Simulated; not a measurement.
The numbers below are computed, except where a source is named.
Species: Eu XXI. Configuration: [Kr] 4d7 (the NIST ground configuration). Level of theory: Dirac Kohn-Sham, BLYP, spin-unpolarised, spherical densities, finite nucleus; open shells fill j = l - 1/2 first; Fermi nuclear charge, rms radius 5.1115 fm (a radial shooting solver on a logarithmic mesh with Libxc functionals).

Radial electron density D(r) = 4 pi r^2 rho(r):

| r (bohr) | D(r) (e/bohr) |
|---|---|
| 0.001151 | 4.932 |
| 0.001475 | 7.358 |
| 0.00189 | 10.85 |
| 0.002422 | 15.76 |
| 0.003104 | 22.47 |
| 0.003977 | 31.26 |
| 0.005056 | 41.80 |
| 0.006479 | 54.31 |
| 0.008303 | 67.22 |
| 0.01064 | 78.32 |
| 0.01363 | 84.92 |
| 0.01747 | 85.20 |
| 0.02239 | 80.32 |
| 0.02846 | 75.87 |
| 0.03648 | 79.02 |
| 0.04674 | 92.71 |
| 0.0599 | 107.9 |
| 0.07676 | 108.8 |
| 0.09836 | 93.33 |
| 0.126 | 82.74 |
| 0.1602 | 91.04 |
| 0.2053 | 95.46 |
| 0.2631 | 69.83 |
| 0.3372 | 39.53 |
| 0.4321 | 35.71 |
| 0.5537 | 36.65 |
| 0.7096 | 21.47 |
| 0.902 | 6.453 |
| 1.156 | 0.8369 |
| 1.481 | 0.04226 |
| 1.898 | 0.0006289 |

D(r) has 4 maxima, at r = 0.0156, 0.0686, 0.191, 0.503 bohr, and minima at 0.0301, 0.126, 0.393 bohr, inside which lie 2.02, 11.15, 29.14 electrons.

Timing: the calculation behind this needed 0.09 s (wall time) on one thread (processor not recorded).
